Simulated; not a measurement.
The numbers are results of r2SCAN-D4/def2-SVP run with an electronic-structure code, not measurements. The molecule is V(OH)2, run as a doublet, not as the high-spin quartet expected for the ground state of d³ vanadium(II). No frequencies were computed at this level; a stability line speaks of the orbitals, not of the geometry.

Input:
```yaml
crystal:
  periodic: [false, false, false]
  atoms:
    - { symbol: V, position_ang: [-0.046631, -0.22826, -0.003445] }
    - { symbol: O, position_ang: [1.12246, -0.441889, -1.056694] }
    - { symbol: H, position_ang: [1.828874, -0.56635, -1.691558] }
    - { symbol: O, position_ang: [-1.21537, -0.013919, 1.049575] }
    - { symbol: H, position_ang: [-1.920548, 0.115424, 1.684982] }
basis:
  gaussian: { orbitals: def2-svp }
hamiltonian:
  xc: r2scan
  dispersion: d4
relax:
  max_steps: 150
magnetization:
  spin_polarized: true
  initial_magnetization: 1
```

Output:

```
WARN dft: RAYON_NUM_THREADS=2 ignored (pool sized by the plan → 2); use --threads N
Functional definition: r2SCAN
784 factors; their error is unknown
mean field evaluation 1: about -29790.9499 eV, gradient 5.3e1 eV
mean field evaluation 2: about -29747.0465 eV, gradient 9.9e1 eV
mean field evaluation 4: about -29803.7540 eV, gradient 7.0e0 eV
mean field evaluation 8: about -29804.4868 eV, gradient 3.3e-1 eV
mean field evaluation 16: about -29804.4714 eV, gradient 4.6e-3 eV
mean field evaluation 32: about -29804.5731 eV, gradient 2.7e-5 eV
mean field evaluation 64: about -29804.5731 eV, gradient 1.7e-7 eV
mean field evaluation 96: about -29804.5731 eV, gradient 8.8e-5 eV
mean field -29804.57312835 eV, -1095.2978602017 hartree, gradient 2.4e-9 eV, S^2 1.614286; 7 other end points of the search recorded, 0 dependent functions left out
reference -29804.57316768 eV, -1095.2978616469 hartree; 21, 20 occupied and 48, 49 virtual orbitals, 784 factors
relax step   1: F+E_penalty+E_count = -29804.58823381 eV  Δ(F+E_penalty+E_count) = +0.000e0 eV  max|allowed force component| = 5.859e0 eV/Å  Δτ_max = 0.0000 Å  (713 SCF iters, accepted)
these checks for a lower state are left out or cut short: starts, cluster_reference, orbital_swaps, neighbouring_geometries, increment
784 factors; their error is unknown
mean field evaluation 128: about -29805.4585 eV, gradient 5.8e0 eV
mean field evaluation 160: about -29805.5834 eV, gradient 2.6e-6 eV
mean field -29805.58337491 eV, -1095.3349860781 hartree, gradient 2.6e-6 eV, S^2 1.672388; 1 other end points of the search recorded, 0 dependent functions left out
reference -29805.58341131 eV, -1095.3349874154 hartree; 21, 20 occupied and 48, 49 virtual orbitals, 784 factors
relax step   2: F+E_penalty+E_count = -29805.59783797 eV  Δ(F+E_penalty+E_count) = -1.010e0 eV  max|allowed force component| = 2.180e0 eV/Å  Δτ_max = 0.0993 Å  (201 SCF iters, accepted)
these checks for a lower state are left out or cut short: starts, cluster_reference, orbital_swaps, neighbouring_geometries, increment
784 factors; their error is unknown
mean field evaluation 192: about -29805.7493 eV, gradient 4.9e-5 eV
mean field -29805.74928195 eV, -1095.3410830491 hartree, gradient 2.7e-9 eV, S^2 1.691353; 1 other end points of the search recorded, 0 dependent functions left out
reference -29805.74931713 eV, -1095.3410843419 hartree; 21, 20 occupied and 48, 49 virtual orbitals, 784 factors
relax step   3: F+E_penalty+E_count = -29805.76348527 eV  Δ(F+E_penalty+E_count) = -1.656e-1 eV  max|allowed force component| = 8.404e-1 eV/Å  Δτ_max = 0.0431 Å  (211 SCF iters, accepted)
these checks for a lower state are left out or cut short: starts, cluster_reference, orbital_swaps, neighbouring_geometries, increment
784 factors; their error is unknown
mean field evaluation 224: about -29805.7807 eV, gradient 4.7e-8 eV
mean field -29805.78076638 eV, -1095.3422400805 hartree, gradient 6.7e-6 eV, S^2 1.701262; 1 other end points of the search recorded, 0 dependent functions left out
reference -29805.78080075 eV, -1095.3422413439 hartree; 21, 20 occupied and 48, 49 virtual orbitals, 784 factors
relax step   4: F+E_penalty+E_count = -29805.79481320 eV  Δ(F+E_penalty+E_count) = -3.133e-2 eV  max|allowed force component| = 8.082e-2 eV/Å  Δτ_max = 0.0274 Å  (215 SCF iters, accepted)
these checks for a lower state are left out or cut short: starts, cluster_reference, orbital_swaps, neighbouring_geometries, increment
784 factors; their error is unknown
mean field evaluation 256: about -29805.7811 eV, gradient 2.1e-4 eV
mean field -29805.78112133 eV, -1095.3422531249 hartree, gradient 5.8e-9 eV, S^2 1.702350; 1 other end points of the search recorded, 0 dependent functions left out
reference -29805.78115560 eV, -1095.3422543843 hartree; 21, 20 occupied and 48, 49 virtual orbitals, 784 factors
relax step   5: F+E_penalty+E_count = -29805.79514813 eV  Δ(F+E_penalty+E_count) = -3.349e-4 eV  max|allowed force component| = 2.011e-2 eV/Å  Δτ_max = 0.0038 Å  (198 SCF iters, accepted)
these checks for a lower state are left out or cut short: starts, cluster_reference, orbital_swaps, neighbouring_geometries, increment
784 factors; their error is unknown
mean field evaluation 288: about -29805.7811 eV, gradient 1.5e-6 eV
mean field -29805.78113364 eV, -1095.3422535772 hartree, gradient 5.8e-6 eV, S^2 1.702334; 1 other end points of the search recorded, 0 dependent functions left out
reference -29805.78116792 eV, -1095.3422548369 hartree; 21, 20 occupied and 48, 49 virtual orbitals, 784 factors
relax step   6: F+E_penalty+E_count = -29805.79516176 eV  Δ(F+E_penalty+E_count) = -1.363e-5 eV  max|allowed force component| = 2.899e-3 eV/Å  Δτ_max = 0.0006 Å  (172 SCF iters, accepted)
784 factors; their error is unknown
mean field evaluation 320: about -29805.7811 eV, gradient 2.8e-2 eV
mean field evaluation 352: about -29805.4653 eV, gradient 3.4e0 eV
mean field evaluation 384: about -29805.7494 eV, gradient 1.6e-1 eV
mean field evaluation 416: about -29805.7811 eV, gradient 3.2e-4 eV
mean field -29805.78113364 eV, -1095.3422535772 hartree, gradient 5.8e-6 eV, S^2 1.702334; 11 other end points of the search recorded, 0 dependent functions left out
reference -29805.78116792 eV, -1095.3422548369 hartree; 21, 20 occupied and 48, 49 virtual orbitals, 784 factors
Total energy: -29805.79519604 eV, -1095.3427703607 hartree
Atom 0 at    -0.046711    -0.228779    -0.003589 Å, force    -0.000399    -0.000664    -0.000185 eV/Å
Atom 1 at     1.245715    -0.463293    -1.167326 Å, force     0.002899     0.000686    -0.002005 eV/Å
Atom 2 at     1.953242    -0.589539    -1.803759 Å, force    -0.002514    -0.000191     0.001995 eV/Å
Atom 3 at    -1.338523     0.008032     1.160368 Å, force    -0.002249     0.000506     0.002270 eV/Å
Atom 4 at    -2.044938     0.138584     1.797166 Å, force     0.002264    -0.000338    -0.002074 eV/Å
Dipole moment:     0.000288     0.001138     0.000085 e Å
```

The final S^2 of 1.70 is far above that of a pure doublet: this is a spin-contaminated, broken-symmetry solution, and the energy and geometry are those of that solution.

Cost: roughly 10 core-minutes.
